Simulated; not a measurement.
Reactions of `F[SiH](F)[SiH](Cl)Cl`.

Calculated with an electronic-structure code (gas phase, PBE0-D4/def2-TZVP geometries, no zero-point term in ΔE). CCSD(T)/CBS is the MP2 limit (def2-TZVPP, def2-QZVPP) plus CCSD(T) − MP2 in def2-TZVPP, frozen cores. This one scheme is used for every species. One conformer a species, not always the lowest.

```tsv
reaction	CCSD(T)/CBS(def2) (kJ/mol)
`F[SiH](F)[SiH](Cl)Cl` + `C=[CH][Al]([Cl])[Cl]` → `F[Si](F)(Cl)[SiH](Cl)Cl` + `C=[CH][AlH][Cl]`	?
`F[SiH](F)[SiH](Cl)Cl` + `O[SiH2]O[SiH](O)O` → `O[SiH](O)[SiH](Cl)Cl` + `O[SiH2]O[SiH](F)F`	-10
`F[SiH](F)[SiH](Cl)Cl` + `S[SiH2]Cl` → `F[SiH](F)S[SiH2]Cl` + `Cl[SiH2]Cl`	-87
`F[SiH](F)[SiH](Cl)Cl` + `F[Si](F)(F)[AlH2]` → `F[Si](F)(F)[SiH](Cl)Cl` + `F[SiH](F)[AlH2]`	11
`F[SiH](F)[SiH](Cl)Cl` + `C[SiH2]S[SiH2]F` → `C[SiH2]S[SiH](Cl)Cl` + `F[SiH2][SiH](F)F`	8
`F[SiH](F)[SiH](Cl)Cl` + CH₃SH → `CS[SiH](Cl)Cl` + `F[SiH2]F`	?
`F[SiH](F)[SiH](Cl)Cl` + `BN` → `BN[SiH](F)F` + `Cl[SiH2]Cl`	-86
`F[SiH](F)[SiH](Cl)Cl` + `O[SiH2]S[SiH2]F` → `F[SiH2]S[SiH](F)F` + `O[SiH2][SiH](Cl)Cl`	-6
`F[SiH](F)[SiH](Cl)Cl` + `[SiH3]C1BO1` → `F[SiH2][SiH](Cl)Cl` + `FC1([SiH3])BO1`	221
`F[SiH](F)[SiH](Cl)Cl` + CH₃OH → `CO[SiH](Cl)Cl` + `F[SiH2]F`	?
```

(1) Fill in the missing values. (Estimate.)

Largest T1 diagnostic: 0.016, for `[SiH3]C1BO1`.

Results:

(1) The program gave: `F[SiH](F)[SiH](Cl)Cl` + `C=[CH][Al]([Cl])[Cl]` → `F[Si](F)(Cl)[SiH](Cl)Cl` + `C=[CH][AlH][Cl]`: +59.6 kJ/mol; `F[SiH](F)[SiH](Cl)Cl` + CH₃SH → `CS[SiH](Cl)Cl` + `F[SiH2]F`: -88.0 kJ/mol; `F[SiH](F)[SiH](Cl)Cl` + CH₃OH → `CO[SiH](Cl)Cl` + `F[SiH2]F`: -137.6 kJ/mol.

Wall times of runs on species here (5 to 12 atoms): PBE0-D4/def2-TZVPP single point (29 runs), 0.35 to 16 s each on 2 to 4 threads, plus one NVIDIA H100 GPU for 5 of the runs; PBE0-D4/def2-TZVP vibrational analysis (24 runs), 4.1 s to 8.4 min each on 2 to 4 threads, plus one NVIDIA H100 GPU for one of the runs. They ran on various AMD EPYC, Arm Neoverse and Intel Xeon processors (where recorded). Some hosts and some GPUs were shared, and the program was a development build.
